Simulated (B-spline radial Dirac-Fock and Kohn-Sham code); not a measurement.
**X-ray scattering factor of Cf⁶⁺**

System: the Cf⁶⁺ ion, 1s2 2s2 2p6 3s2 3p6 3d10 4s2 4p6 4d10 4f14 5s2 5p6 5d10 5f6 6s2 6p6.

The computed values come from a radial B-spline solver: Dirac-Fock densities. f₀ is the Fourier transform of the spherical electron density, S the Waller-Hartree incoherent function, and s = sin θ/λ. The electron scattering factor follows from the Mott-Bethe formula f_e = 0.023934 Å⁻¹·(Z − f₀)/s².

| s (Å⁻¹) | f₀ | S | f_e (Å) |
| --- | --- | --- | --- |
| 0 | 92.000 | 0.000 | – |
| 0.04 | 91.539 | 0.460 | 96.653 |
| 0.05 | 91.282 | 0.712 | 64.314 |
| 0.07 | 90.608 | 1.359 | 36.105 |
| 0.09 | 89.732 | 2.169 | 24.430 |
| 0.11 | 88.671 | 3.107 | 18.452 |
| 0.14 | 86.781 | 4.676 | 13.700 |
| 0.17 | 84.600 | 6.344 | 11.097 |
| 0.21 | 81.382 | 8.594 | 9.019 |
| 0.27 | 76.254 | 11.869 | 7.140 |
| 0.34 | 70.373 | 15.493 | 5.720 |
| 0.42 | 64.303 | 19.351 | 4.572 |
| 0.53 | 57.327 | 24.031 | 3.466 |
| 0.67 | 50.277 | 29.205 | 2.544 |
| 0.84 | 43.509 | 34.874 | 1.848 |
| 1.05 | 36.983 | 41.025 | 1.325 |
| 1.32 | 30.561 | 47.489 | 0.926 |
| 1.65 | 24.480 | 53.305 | 0.646 |
| 2.07 | 18.904 | 59.007 | 0.442 |
| 2.6 | 14.894 | 65.030 | 0.294 |
| 3.26 | 12.266 | 70.956 | 0.193 |
| 4.1 | 9.610 | 76.020 | 0.126 |
| 5.14 | 6.972 | 79.990 | 0.082 |

f₀ starts at the number of electrons, 92, and has fallen to half at s ≈ 0.78 Å⁻¹. The sum of ⟨r²⟩ over the electrons is 39.41 bohr². For an ion f_e diverges as s goes to zero, because of the net charge.
